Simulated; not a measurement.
Reactions of GaH5O2Si, SMILES `O[SiH2][GaH][OH]`.

Gas-phase electronic energies from the program, PBE0-D4/def2-TZVP geometries. CCSD(T)/CBS adds triple-zeta CCSD(T) − MP2 to the extrapolated MP2 energy (def2 sets, frozen cores). This one scheme is used for every species. Functionals use def2-TZVPP. For Ga, Se outer-core shells are correlated without core-valence functions, which leaves a few kJ/mol of doubt a bond. Scalar relativity is left out up to krypton. One conformer a species, not always the lowest.

```
                                                                    reaction  HF/CBS(def2) (kcal/mol)  ωB97M-V (kcal/mol)  PBE0-D4 (kcal/mol)  PBE-D4 (kcal/mol)  CCSD(T)/CBS(def2) (kcal/mol)
                    `O[SiH2][GaH][OH]` + `OCF` → `O[SiH2]OCF` + `[OH][GaH2]`                    -29.2               -22.1               -18.1              -16.0                         -21.6
`O[SiH2][GaH][OH]` + `O[SiH2][SiH3]` → `O[SiH2]O[SiH2][SiH3]` + `[OH][GaH2]`                    -36.2               -28.3               -24.7              -22.1                         -28.1
  `O[SiH2][GaH][OH]` + `O[Si](O)(O)S` → `O[SiH2]S[Si](O)(O)O` + `[OH][GaH2]`                    -16.2               -17.0               -15.6              -14.5                         -16.0
                        `O[SiH2][GaH][OH]` + H–F → `O[SiH2]F` + `[OH][GaH2]`                    -43.7               -34.5               -30.0              -28.2                         -33.1
              `O[SiH2][GaH][OH]` + `OC(O)F` → `O[SiH2]OC(O)F` + `[OH][GaH2]`                    -30.7               -24.8               -20.5              -18.7                         -23.9
 `O[SiH2][GaH][OH]` + `F[SiH](Cl)Cl` → `O[SiH2][Si](F)(Cl)Cl` + `[OH][GaH2]`                      4.4                 6.3                 5.2                5.3                           6.4
                      `O[SiH2][GaH][OH]` + H₂Se → `[OH][GaH][SeH]` + silanol                    -28.0               -21.6               -20.8              -18.9                         -22.6
                        `O[SiH2][GaH][OH]` + H₂S → `[OH][GaH][SH]` + silanol                    -24.6               -18.7               -17.7              -15.9                         -19.4
```

Largest T1 diagnostic: 0.015, for `[OH][GaH2]`.

Wall times of runs on species here (2 to 13 atoms): PBE-D4/def2-TZVPP single point (19 runs), 0.2 to 3.5 s each on 2 to 4 threads, plus one NVIDIA H100 GPU for one of the runs; B97M-V/def2-TZVPP single point (15 runs), 0.45 to 12 s each on 2 to 4 threads; PBE0-D4/def2-TZVP relaxation (19 runs), 0.6 s to 2.8 min each on 2 to 4 threads, plus one NVIDIA H100 GPU for 2 of the runs; PBE0-D4/def2-TZVP vibrational analysis (15 runs), 1.2 s to 3.4 min each on 2 to 4 threads, plus one NVIDIA H100 GPU for one of the runs. They ran on various AMD EPYC, Arm Neoverse and Intel Xeon processors (where recorded). Some hosts and some GPUs were shared, so the times are rough. The program was a development build.
